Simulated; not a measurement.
Results of a calculation; reference values are marked as such.
Task: All-electron atom: the hassium ion Hs97+ in [Ne] 3s1. Code: a radial shooting solver on a logarithmic mesh with Libxc functionals. Model: Dirac Kohn-Sham, PBE, spin-unpolarised, spherical densities, finite nucleus; Fermi nuclear charge, rms radius 5.97 fm (estimated from 0.836 A^(1/3) + 0.57 fm). Some entries of the table are withheld. Estimate them.

| orbital | occ. | eigenvalue (eV) | <r^2> (bohr^2) | r(max) (bohr) |
|---|---|---|---|---|
| 1s1/2 | 2 | (1) | 0.0001598 | 0.005807 |
| 2s1/2 | 2 | -45337.71 | 0.002234 | 0.03691 |
| 2p1/2 | 2 | -44572.35 | 0.001455 | (2) |
| 2p3/2 | 4 | -35486.76 | 0.002541 | (3) |
| 3s1/2 | 1 | -18390.76 | 0.01312 | 0.1019 |
| 3p1/2 | 0 | -18121.33 | (4) | 0.09240 |
| 3p3/2 | 0 | -15564.41 | (5) | 0.1115 |
| 4s1/2 | 0 | -9776.426 | (6) | (7) |

Result: 
(1) 1s1/2 eigenvalue (eV): -184840.4
(2) 2p1/2 r(max) (bohr): 0.02460
(3) 2p3/2 r(max) (bohr): 0.03570
(4) 3p1/2 <r^2> (bohr^2): 0.01132
(5) 3p3/2 <r^2> (bohr^2): 0.01574
(6) 4s1/2 <r^2> (bohr^2): 0.04593
(7) 4s1/2 r(max) (bohr): 0.2044

The calculation behind this took 0.04 s (wall time) on one thread (processor not recorded).
